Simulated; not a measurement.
Question: Coulomb parameter of the 5f shell of neutral fermium in the model configuration [Rn] 5f10 6d2 7s2, as a second difference U = [E(n + 0.25) + E(n - 0.25) - 2 E(n)] / (0.25)^2 with all orbitals relaxed. "Bare": the charge of the atom changes with n. "Screened": the 6d shell takes up the change at fixed total charge, which measures U(5f,5f) + U(6d,6d) - 2 U(5f,6d). Method: scalar-relativistic Kohn-Sham, PBE, spin-unpolarised, spherical densities, point nucleus; computed with a radial shooting solver on a logarithmic mesh with Libxc functionals. Estimate both.

Answer: U(bare) = 11.581 eV, U(screened by 6d) = 3.614 eV, against the Slater integral F0(5f,5f) = 23.808 eV with frozen orbitals. The step up makes a negative ion, whose loosely bound charge lowers the bare value.

Cost: 5 timed runs behind this took 0.23 s of wall time each, on one thread (processor not recorded).
